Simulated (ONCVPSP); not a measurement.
# Pseudopotential generation for palladium (Pd): ONCV, LDA (Perdew-Wang 92), scalar-relativistic.

ONCVPSP 4.0.1 input, shortened (lines: element, Z, core and valence counts, functional; n l f; lmax; l rc ep ncon nbas qcut; lloc lpopt rc5 dvloc0; l nproj debl; icmod fcfact rcfact), LDA (Perdew-Wang 92), scalar-relativistic:

```
  Pd 46.00    8    1  -001012      upf
    1    0    2.00
    2    0    2.00
    2    1    6.00
    3    0    2.00
    3    1    6.00
    3    2   10.00
    4    0    2.00
    4    1    6.00
    4    2   10.00
    3
    0    1.35    0.26    5    8    5.40
    1    1.70    0.41    3    7    3.90
    2    1.75    0.00    4    9    8.70
    3    1.65    0.38    4    8    7.20
    4    5    1.25    0.00
    0    2    1.00
    1    3    1.60
    2    2    2.90
    3    2    3.00
    0    0.00    0.00
```

All-electron outer shells of the reference configuration (LDA (PZ), scalar-relativistic, ld1.x):

```
shell  level (eV)  outermost node (bohr)  outermost maximum (bohr)
   4d       -4.31                   0.45                      1.10
```

Q: Is a potential produced?

A: No. ONCVPSP 4.0.1 stopped with "optimize: ERROR ps0norm > uunorm, code will stop": the continuity conditions at rc already need more norm inside rc than the all-electron wave has, so norm conservation cannot be met. It happened in the s channel.

Timing: the ONCVPSP run behind this lasted 0.33 s of wall time on one thread (processor not recorded).
